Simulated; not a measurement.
```yaml
crystal:
  periodic: [false, false, false]
  atoms:
    - {symbol: In, position_ang: [0.431261, 0.694370, -0.010179]}
    - {symbol: C, position_ang: [3.106141, 0.239104, -0.203369]}
    - {symbol: C, position_ang: [3.862898, -0.534210, 1.367997]}
    - {symbol: H, position_ang: [3.729017, 1.427299, -0.514656]}
    - {symbol: H, position_ang: [3.286985, -0.591623, -1.289010]}
    - {symbol: H, position_ang: [5.212119, -0.782807, 1.217493]}
    - {symbol: H, position_ang: [3.730861, 0.287444, 2.466607]}
    - {symbol: H, position_ang: [3.268481, -1.734026, 1.693291]}
    - {symbol: C, position_ang: [-1.166638, 2.889541, 0.158977]}
    - {symbol: C, position_ang: [-2.218798, 3.192124, -1.402684]}
    - {symbol: H, position_ang: [-0.376243, 3.981770, 0.437683]}
    - {symbol: H, position_ang: [-1.974461, 2.702302, 1.260201]}
    - {symbol: H, position_ang: [-3.042631, 4.290257, -1.259952]}
    - {symbol: H, position_ang: [-1.440880, 3.421976, -2.516167]}
    - {symbol: H, position_ang: [-3.030365, 2.118947, -1.697482]}
    - {symbol: N, position_ang: [-0.921870, -1.489427, 0.020146]}
    - {symbol: C, position_ang: [-2.699478, -1.548370, 0.241967]}
    - {symbol: C, position_ang: [-0.186229, -3.111615, -0.179248]}
    - {symbol: H, position_ang: [-3.352489, -2.127762, -0.839689]}
    - {symbol: H, position_ang: [-3.224287, -0.285372, 0.403317]}
    - {symbol: H, position_ang: [-3.070331, -2.288996, 1.358030]}
    - {symbol: H, position_ang: [1.176330, -3.023071, -0.358959]}
    - {symbol: H, position_ang: [-0.401299, -3.932704, 0.921503]}
    - {symbol: H, position_ang: [-0.698081, -3.795151, -1.275816]}
basis:
  gaussian: {orbitals: def2-mTZVP}
hamiltonian: {xc: {name: B2PLYP}}
```

```sh
$ dft run in.yaml --threads 4 --pin off --events-out ev --progress --plain --max-ram 6963MiB
```

It prints (some lines left out):

```
Functional definition: B2PLYP
2218 factors; integrals over basis functions are off by at most 1.2e-3 eV
mean field evaluation 1: about -13089.0313 eV, gradient 5.7e1 eV
mean field evaluation 2: about -13089.1895 eV, gradient 5.7e1 eV
mean field evaluation 4: about -13095.2324 eV, gradient 3.4e1 eV
mean field evaluation 8: about -13098.3327 eV, gradient 8.7e-1 eV
mean field evaluation 16: about -13098.3382 eV, gradient 6.4e-3 eV
mean field -13098.33823209 eV, -481.3550516566 hartree, gradient 3.7e-6 eV, S^2 0.000000; 0 other end points of the search recorded, 0 dependent functions left out; unrestricted orbitals would lower it
11 core orbitals not correlated: weight in the atoms' cores, before any rotation towards them, 1.000 or more for the frozen orbitals, at most 0.000 for the correlated occupied ones
reference -13098.33857087 eV, -481.3550641068 hartree; 29, 29 occupied and 177, 177 virtual orbitals, 2218 factors
second order -44.03102989 eV of doubles, -0.00000000 eV of singles
Total energy: -13110.22694894 eV, -481.7919539426 hartree
```

It took 5.5 s on 4 threads of Intel Xeon 6975P-C on a shared host, peak host memory 0.75 GiB.

In the def2 sets In takes a core potential; there is no spin–orbit coupling. Correlated methods freeze 11 core orbitals; core or outer-core shells of In are correlated, in sets that lack core-valence functions. The restricted singlet is unstable: a solution with broken spin symmetry lies lower.
